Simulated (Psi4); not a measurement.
The Psi4 input:
```
memory 2 GB

molecule mol {
1 1
C    -0.000000   -0.000000   -0.593373
N     0.000000    0.000000    0.508605
}

set {
  basis aug-cc-pvtz
  reference rks
}

energy('pbe')
print_variables()
```

Problem. What does this run give for the total energy, nuclear repulsion energy, number of basis functions?

Solution. 
```
Property                           Value
-------------------------  -------------
total energy               -92.085798 Ha
nuclear repulsion energy      20.1687 Eh
number of basis functions             92
```
